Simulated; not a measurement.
PBE against PBE0 for FH6Si3 (charge -1), multiplicity 1. Each level is taken at its own relaxed geometries (where no basis is named, def2-TZVPD; DFT functionals carry a dispersion term only where D3 is named).

The structure compared is the lowest at PBE0 among those that both levels reach and that pass the checks made (modes over 15 cm⁻¹, clear bonding, no singlet with degenerate open orbitals and, where defined, T1 under 0.022 for singlets or 0.03 for open shells and <S²> within 0.1 of the pure value). Its geometry at PBE0:

```xyz
10

Si    -0.1347     0.7053     1.3571
Si     1.6829     0.1698    -0.0005
F      2.3057     1.4552    -0.8106
Si    -1.7175    -0.0023    -0.2346
H     -0.0086    -0.6959     1.9735
H      2.8575    -0.3316     0.8012
H      1.5571    -0.8480    -1.1064
H     -1.5220    -1.3012    -0.9751
H     -1.9152     0.9986    -1.3419
H     -3.1053    -0.1498     0.3373
```
Charge -1, spin multiplicity 1.

```tsv
quantity	PBE	PBE0	PBE − PBE0
F[SiH-][SiH2][SiH3] (C1) above F[SiH2][SiH-][SiH3] (C1) (kcal/mol)	10.8	12.2	-1.4
F[Si@@H]([SiH2-])[SiH3] (C1) above F[SiH2][SiH-][SiH3] (C1) (kcal/mol)	6.9	7.7	-0.8
F[Si-]([SiH3])[SiH3] (Cs) above F[SiH2][SiH-][SiH3] (C1) (kcal/mol)	7.6	8.9	-1.3
F[SiH2][SiH2][SiH2-] (C1) above F[SiH2][SiH-][SiH3] (C1) (kcal/mol)	7.6	8.0	-0.5
mean F–Si bond (Å)	1.666	1.642	+0.024
mean Si–H bond (Å)	1.523	1.512	+0.011
mean Si–Si bond (Å)	2.355	2.342	+0.013
highest mode (cm⁻¹)	2052	2117	-65
harmonic zero-point energy (kcal/mol)	30.99	32.14	-1.16
```

Energy differences are electronic, without zero-point terms. The ab initio and DFT runs are restricted. Only some starts were tried; other isomers or loose complexes may lie lower. Modes are matched by rank, not by symmetry. 

PBE0 is itself an approximate functional, so these are differences between two approximations. Differences are taken before rounding.
Bonds are judged by distance (1.2 times the sum of covalent radii, 1.32 for bridging hydrogen, 1.5 where pieces are held stiffly; atoms across a flat four-ring of two O, N, S or halogen bridges, and doubly bridged s-block atoms, are not joined).
